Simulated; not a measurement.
Results of a calculation; reference values are marked as such.
Pu LVIII, configuration [Kr] 4d1. Code: a radial shooting solver on a logarithmic mesh with Libxc functionals. Model: scalar-relativistic Kohn-Sham, r2SCAN, spin-polarised, spherical densities, finite nucleus; open shells are filled with parallel spins first (spin-orbit coupling, left out, can overturn this in heavy ions); meta-GGA in the generalised Kohn-Sham scheme; Fermi nuclear charge, rms radius 5.8948 fm.

Radial electron density D(r) = 4 pi r^2 rho(r):

r (bohr),D(r) (e/bohr),spin D(r)
0.001384,36.90,-0.000162
0.001547,42.12,-0.000184
0.001745,48.32,-0.000209
0.001967,55.15,-0.000237
0.002218,62.61,-0.000266
0.002501,70.63,-0.000296
0.00282,79.12,-0.000327
0.003154,87.36,-0.000356
0.003556,96.32,-0.000385
0.004009,105.2,-0.000411
0.004521,113.6,-0.000432
0.005097,121.3,-0.000443
0.005747,127.8,-0.000439
0.006428,132.5,-0.000413
0.007247,135.8,-0.000347
0.008171,136.9,-0.000211
0.009213,136.1,0.0000504
0.01039,133.3,0.000542
0.01162,129.6,0.00137
0.0131,125.3,0.00297
0.01477,121.7,0.00585
0.01665,120.3,0.0110
0.01878,122.2,0.0199
0.02117,128.2,0.0351
0.02368,137.5,0.0584
0.0267,150.6,0.0981
0.0301,164.6,0.160
0.03394,176.6,0.255
0.03827,183.4,0.391
0.04315,182.6,0.579
0.04826,174.8,0.804
0.05441,161.1,1.09
0.06135,146.7,1.40
0.06917,137.3,1.69
0.07799,137.0,1.88
0.08724,145.1,1.89
0.09836,157.9,1.67
0.1109,166.5,1.20
0.125,162.8,0.607
0.141,143.9,0.112
0.159,114.7,0.00663
0.1778,86.78,0.456
0.2005,65.14,1.53
0.226,55.13,2.90
0.2548,52.47,4.08
0.2873,49.49,4.54
0.324,41.36,4.11
0.3624,29.80,3.14
0.4086,17.18,1.93
0.4606,7.898,0.957
0.5194,2.836,0.376
0.5856,0.7781,0.115
0.6603,0.1589,0.0264
0.7385,0.02691,0.00506
0.8327,0.002837,0.000618
0.9388,0.0002008,0.0000512

D(r) has 3 maxima, at r = 0.00824, 0.0402, 0.115 bohr, and minima at 0.0167, 0.0737 bohr, inside which lie 1.83, 10.77 electrons.

Time and hardware: the calculation behind this took 0.17 s on one thread (processor not recorded).
